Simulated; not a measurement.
Molecular dynamics of Ti$_{16}$AlCl$_{3}$

input.yaml

```yaml
crystal:
  lattice:
    - [5.9, 0.0, 0.0]
    - [2.95, 5.10955, 0.0]
    - [0.0, 0.0, 20.0269]
  atoms:
    - { symbol: Ti, position: [-0.1666667, 0.3333333, 0.0499328] }
    - { symbol: Ti, position: [0.3333333, 0.3333333, 0.0499328] }
    - { symbol: Ti, position: [-0.1666667, 0.8333333, 0.0499328] }
    - { symbol: Ti, position: [0.3333333, 0.8333333, 0.0499328] }
    - { symbol: Ti, position: [-0.00087747, 9.141e-05, 0.15608153] }
    - { symbol: Ti, position: [0.49941439, 0.00303171, 0.16013559] }
    - { symbol: Ti, position: [0.00379744, 0.49810288, 0.15936082] }
    - { symbol: Ti, position: [0.49660581, 0.50010503, 0.15886109] }
    - { symbol: Ti, position: [-0.18062187, 0.35437462, 0.27340854] }
    - { symbol: Ti, position: [0.3398955, 0.32498776, 0.29054661] }
    - { symbol: Ti, position: [-0.17147654, 0.81282922, 0.27580314] }
    - { symbol: Ti, position: [0.3509787, 0.82367992, 0.27439282] }
    - { symbol: Ti, position: [-0.01088734, 0.01135448, 0.36217496] }
    - { symbol: Ti, position: [0.55660923, -0.01818976, 0.40998486] }
    - { symbol: Ti, position: [-0.00902152, 0.46175464, 0.40645341] }
    - { symbol: Ti, position: [0.47330406, 0.54655331, 0.40309446] }
    - { symbol: Al, position: [0.01813668, -0.01508592, 0.48757941] }
    - { symbol: Cl, position: [-0.32323483, -0.0195579, 0.53431249] }
    - { symbol: Cl, position: [0.37080671, -0.36631291, 0.52905596] }
    - { symbol: Cl, position: [0.02627318, 0.32855173, 0.53157804] }
basis:
  ecutwfc: 420.0
kpoints:
  mp_grid: { grid: [3, 3, 1] }
hamiltonian:
  xc: pbe
  pseudopotentials: { kind: paw, paw: { folder: soft_1 } }
scf:
  occupations: { method: fermi_dirac, width: 0.15 }
  lower_state_search: "off"
md:
  timestep: 3.0
  n_steps: 120
  ensemble: nve
  temperature: 1000.0
  initial_velocities: maxwell_boltzmann
  seed: 945556
  constraints: [{ sites: [0, 1, 2, 3] }]
```

Command:

```bash
$ dft run input.yaml --threads 4 --pin off --max-ram 10240MiB --backend cpu --events-out ev --progress --plain --runs-dir out
```

It starts from a relaxed structure.

Output, in part (one step line in 2):

```
md step     0: t =     0.00 fs  T =  1000.0 K  F+E_penalty+E_count = -43771.27827640 eV  E_kin = 2.068160 eV  conserved = -43769.21011642 eV  (13 SCF iters)
md step     2: t =     6.00 fs  T =   967.3 K  F+E_penalty+E_count = -43771.21021377 eV  E_kin = 2.000578 eV  conserved = -43769.20963627 eV  (8 SCF iters)
md step     4: t =    12.00 fs  T =   882.2 K  F+E_penalty+E_count = -43771.03348949 eV  E_kin = 1.824576 eV  conserved = -43769.20891352 eV  (8 SCF iters)
md step     6: t =    18.00 fs  T =   765.5 K  F+E_penalty+E_count = -43770.79133085 eV  E_kin = 1.583124 eV  conserved = -43769.20820730 eV  (4 SCF iters)
md step     8: t =    24.00 fs  T =   638.4 K  F+E_penalty+E_count = -43770.52793652 eV  E_kin = 1.320297 eV  conserved = -43769.20763911 eV  (4 SCF iters)
md step    10: t =    30.00 fs  T =   518.6 K  F+E_penalty+E_count = -43770.27985774 eV  E_kin = 1.072632 eV  conserved = -43769.20722610 eV  (8 SCF iters)
md step    12: t =    36.00 fs  T =   419.4 K  F+E_penalty+E_count = -43770.07423715 eV  E_kin = 0.867307 eV  conserved = -43769.20692994 eV  (4 SCF iters)
md step    14: t =    42.00 fs  T =   349.9 K  F+E_penalty+E_count = -43769.93037421 eV  E_kin = 0.723633 eV  conserved = -43769.20674162 eV  (4 SCF iters)
md step    16: t =    48.00 fs  T =   316.1 K  F+E_penalty+E_count = -43769.86036666 eV  E_kin = 0.653680 eV  conserved = -43769.20668672 eV  (4 SCF iters)
md step    18: t =    54.00 fs  T =   319.5 K  F+E_penalty+E_count = -43769.86760753 eV  E_kin = 0.660801 eV  conserved = -43769.20680667 eV  (3 SCF iters)
md step    20: t =    60.00 fs  T =   356.5 K  F+E_penalty+E_count = -43769.94442212 eV  E_kin = 0.737297 eV  conserved = -43769.20712528 eV  (8 SCF iters)
md step    22: t =    66.00 fs  T =   417.3 K  F+E_penalty+E_count = -43770.07068803 eV  E_kin = 0.863068 eV  conserved = -43769.20762050 eV  (4 SCF iters)
md step    24: t =    72.00 fs  T =   487.2 K  F+E_penalty+E_count = -43770.21579374 eV  E_kin = 1.007615 eV  conserved = -43769.20817848 eV  (4 SCF iters)
md step    26: t =    78.00 fs  T =   550.1 K  F+E_penalty+E_count = -43770.34631574 eV  E_kin = 1.137727 eV  conserved = -43769.20858876 eV  (3 SCF iters)
md step    28: t =    84.00 fs  T =   594.9 K  F+E_penalty+E_count = -43770.43901216 eV  E_kin = 1.230373 eV  conserved = -43769.20863869 eV  (3 SCF iters)
md step    30: t =    90.00 fs  T =   620.9 K  F+E_penalty+E_count = -43770.49254367 eV  E_kin = 1.284205 eV  conserved = -43769.20833882 eV  (8 SCF iters)
md step    32: t =    96.00 fs  T =   636.8 K  F+E_penalty+E_count = -43770.52511310 eV  E_kin = 1.317037 eV  conserved = -43769.20807653 eV  (4 SCF iters)
md step    34: t =   102.00 fs  T =   649.4 K  F+E_penalty+E_count = -43770.55142924 eV  E_kin = 1.343155 eV  conserved = -43769.20827413 eV  (4 SCF iters)
md step    36: t =   108.00 fs  T =   653.5 K  F+E_penalty+E_count = -43770.56037342 eV  E_kin = 1.351630 eV  conserved = -43769.20874294 eV  (3 SCF iters)
md step    38: t =   114.00 fs  T =   637.0 K  F+E_penalty+E_count = -43770.52623008 eV  E_kin = 1.317350 eV  conserved = -43769.20887985 eV  (4 SCF iters)
md step    40: t =   120.00 fs  T =   596.4 K  F+E_penalty+E_count = -43770.44194955 eV  E_kin = 1.233484 eV  conserved = -43769.20846548 eV  (8 SCF iters)
md step    42: t =   126.00 fs  T =   543.8 K  F+E_penalty+E_count = -43770.33238807 eV  E_kin = 1.124592 eV  conserved = -43769.20779648 eV  (4 SCF iters)
md step    44: t =   132.00 fs  T =   498.4 K  F+E_penalty+E_count = -43770.23797111 eV  E_kin = 1.030680 eV  conserved = -43769.20729129 eV  (3 SCF iters)
md step    46: t =   138.00 fs  T =   475.0 K  F+E_penalty+E_count = -43770.18963864 eV  E_kin = 0.982436 eV  conserved = -43769.20720277 eV  (4 SCF iters)
md step    48: t =   144.00 fs  T =   476.5 K  F+E_penalty+E_count = -43770.19310520 eV  E_kin = 0.985576 eV  conserved = -43769.20752965 eV  (4 SCF iters)
md step    50: t =   150.00 fs  T =   493.7 K  F+E_penalty+E_count = -43770.22902501 eV  E_kin = 1.021006 eV  conserved = -43769.20801938 eV  (8 SCF iters)
md step    52: t =   156.00 fs  T =   512.6 K  F+E_penalty+E_count = -43770.26851488 eV  E_kin = 1.060227 eV  conserved = -43769.20828768 eV  (4 SCF iters)
md step    54: t =   162.00 fs  T =   526.1 K  F+E_penalty+E_count = -43770.29616521 eV  E_kin = 1.088055 eV  conserved = -43769.20811065 eV  (4 SCF iters)
md step    56: t =   168.00 fs  T =   538.7 K  F+E_penalty+E_count = -43770.32193341 eV  E_kin = 1.114177 eV  conserved = -43769.20775664 eV  (3 SCF iters)
md step    58: t =   174.00 fs  T =   559.7 K  F+E_penalty+E_count = -43770.36539723 eV  E_kin = 1.157650 eV  conserved = -43769.20774764 eV  (4 SCF iters)
md step    60: t =   180.00 fs  T =   589.4 K  F+E_penalty+E_count = -43770.42711242 eV  E_kin = 1.218962 eV  conserved = -43769.20815064 eV  (8 SCF iters)
md step    62: t =   186.00 fs  T =   617.3 K  F+E_penalty+E_count = -43770.48521146 eV  E_kin = 1.276760 eV  conserved = -43769.20845175 eV  (4 SCF iters)
md step    64: t =   192.00 fs  T =   636.1 K  F+E_penalty+E_count = -43770.52382592 eV  E_kin = 1.315524 eV  conserved = -43769.20830172 eV  (4 SCF iters)
md step    66: t =   198.00 fs  T =   649.4 K  F+E_penalty+E_count = -43770.55124107 eV  E_kin = 1.343112 eV  conserved = -43769.20812935 eV  (3 SCF iters)
md step    68: t =   204.00 fs  T =   661.5 K  F+E_penalty+E_count = -43770.57661044 eV  E_kin = 1.368173 eV  conserved = -43769.20843734 eV  (4 SCF iters)
md step    70: t =   210.00 fs  T =   665.1 K  F+E_penalty+E_count = -43770.58427726 eV  E_kin = 1.375445 eV  conserved = -43769.20883249 eV  (8 SCF iters)
md step    72: t =   216.00 fs  T =   650.3 K  F+E_penalty+E_count = -43770.55361399 eV  E_kin = 1.344884 eV  conserved = -43769.20872972 eV  (4 SCF iters)
md step    74: t =   222.00 fs  T =   620.1 K  F+E_penalty+E_count = -43770.49075744 eV  E_kin = 1.282547 eV  conserved = -43769.20821039 eV  (3 SCF iters)
md step    76: t =   228.00 fs  T =   588.9 K  F+E_penalty+E_count = -43770.42565422 eV  E_kin = 1.217879 eV  conserved = -43769.20777569 eV  (3 SCF iters)
md step    78: t =   234.00 fs  T =   568.8 K  F+E_penalty+E_count = -43770.38411727 eV  E_kin = 1.176359 eV  conserved = -43769.20775813 eV  (4 SCF iters)
md step    80: t =   240.00 fs  T =   561.7 K  F+E_penalty+E_count = -43770.36951959 eV  E_kin = 1.161584 eV  conserved = -43769.20793561 eV  (8 SCF iters)
md step    82: t =   246.00 fs  T =   564.3 K  F+E_penalty+E_count = -43770.37499866 eV  E_kin = 1.167124 eV  conserved = -43769.20787473 eV  (4 SCF iters)
md step    84: t =   252.00 fs  T =   578.9 K  F+E_penalty+E_count = -43770.40499720 eV  E_kin = 1.197206 eV  conserved = -43769.20779106 eV  (4 SCF iters)
md step    86: t =   258.00 fs  T =   606.7 K  F+E_penalty+E_count = -43770.46285166 eV  E_kin = 1.254659 eV  conserved = -43769.20819264 eV  (3 SCF iters)
md step    88: t =   264.00 fs  T =   637.2 K  F+E_penalty+E_count = -43770.52658020 eV  E_kin = 1.317929 eV  conserved = -43769.20865091 eV  (4 SCF iters)
md step    90: t =   270.00 fs  T =   659.3 K  F+E_penalty+E_count = -43770.57213056 eV  E_kin = 1.363630 eV  conserved = -43769.20850041 eV  (8 SCF iters)
md step    92: t =   276.00 fs  T =   677.4 K  F+E_penalty+E_count = -43770.60900876 eV  E_kin = 1.401004 eV  conserved = -43769.20800465 eV  (4 SCF iters)
md step    94: t =   282.00 fs  T =   705.0 K  F+E_penalty+E_count = -43770.66600410 eV  E_kin = 1.458089 eV  conserved = -43769.20791549 eV  (4 SCF iters)
md step    96: t =   288.00 fs  T =   745.1 K  F+E_penalty+E_count = -43770.74938963 eV  E_kin = 1.541021 eV  conserved = -43769.20836832 eV  (3 SCF iters)
md step    98: t =   294.00 fs  T =   785.2 K  F+E_penalty+E_count = -43770.83271987 eV  E_kin = 1.623817 eV  conserved = -43769.20890334 eV  (3 SCF iters)
md step   100: t =   300.00 fs  T =   808.5 K  F+E_penalty+E_count = -43770.88124752 eV  E_kin = 1.672094 eV  conserved = -43769.20915310 eV  (8 SCF iters)
md step   102: t =   306.00 fs  T =   806.2 K  F+E_penalty+E_count = -43770.87624182 eV  E_kin = 1.667356 eV  conserved = -43769.20888612 eV  (4 SCF iters)
md step   104: t =   312.00 fs  T =   784.7 K  F+E_penalty+E_count = -43770.83096017 eV  E_kin = 1.622928 eV  conserved = -43769.20803260 eV  (4 SCF iters)
md step   106: t =   318.00 fs  T =   766.7 K  F+E_penalty+E_count = -43770.79286668 eV  E_kin = 1.585687 eV  conserved = -43769.20718003 eV  (3 SCF iters)
md step   108: t =   324.00 fs  T =   774.3 K  F+E_penalty+E_count = -43770.80868327 eV  E_kin = 1.601467 eV  conserved = -43769.20721594 eV  (4 SCF iters)
md step   110: t =   330.00 fs  T =   807.1 K  F+E_penalty+E_count = -43770.87711842 eV  E_kin = 1.669216 eV  conserved = -43769.20790207 eV  (8 SCF iters)
md step   112: t =   336.00 fs  T =   846.9 K  F+E_penalty+E_count = -43770.95991080 eV  E_kin = 1.751535 eV  conserved = -43769.20837599 eV  (4 SCF iters)
md step   114: t =   342.00 fs  T =   879.7 K  F+E_penalty+E_count = -43771.02780225 eV  E_kin = 1.819328 eV  conserved = -43769.20847383 eV  (4 SCF iters)
md step   116: t =   348.00 fs  T =   901.7 K  F+E_penalty+E_count = -43771.07339482 eV  E_kin = 1.864959 eV  conserved = -43769.20843559 eV  (3 SCF iters)
md step   118: t =   354.00 fs  T =   914.0 K  F+E_penalty+E_count = -43771.09878837 eV  E_kin = 1.890394 eV  conserved = -43769.20839394 eV  (3 SCF iters)
md step   120: t =   360.00 fs  T =   918.1 K  F+E_penalty+E_count = -43771.10706402 eV  E_kin = 1.898713 eV  conserved = -43769.20835117 eV  (8 SCF iters)
```

All steps were run. The conserved energy stayed within 0.18 meV per atom of its start (net change 0.088 meV per atom), so the integration is sound. A run of 0.36 ps of so small a system gives no equilibrium averages. Limits of this set-up: coarse k mesh, thin slab, slab without dipole correction, no dispersion correction for a molecule that may bind weakly, a typed lattice constant that wasn't relaxed here.

Mean squared displacements from the first frame to the last: Ti 0.12 Å², Al 5.46 Å², Cl 5.81 Å².

Last frame:

```xyz
20
Lattice="5.9000 0.0000 0.0000 2.9500 5.1095 0.0000 0.0000 0.0000 20.0269" Properties=species:S:1:pos:R:3
Ti 0.000 1.703 1.000
Ti 2.950 1.703 1.000
Ti 1.475 4.258 1.000
Ti 4.425 4.258 1.000
Ti 0.025 -0.036 3.135
Ti 2.803 0.062 3.364
Ti 1.317 2.611 3.069
Ti 4.237 2.652 3.142
Ti -0.141 1.589 5.275
Ti 2.916 1.794 5.506
Ti 1.484 4.288 5.679
Ti 4.569 4.112 5.798
Ti 0.076 -0.146 7.938
Ti 3.258 -0.029 8.469
Ti 1.469 2.468 7.526
Ti 4.542 2.179 7.897
Al -0.457 -2.325 10.141
Cl -1.442 -2.111 12.139
Cl 1.433 -4.144 10.462
Cl 1.295 -0.634 10.043
```

The run took 17 min on 4 threads of Arm Neoverse V2, on a shared host, peak memory 2.1 GiB.
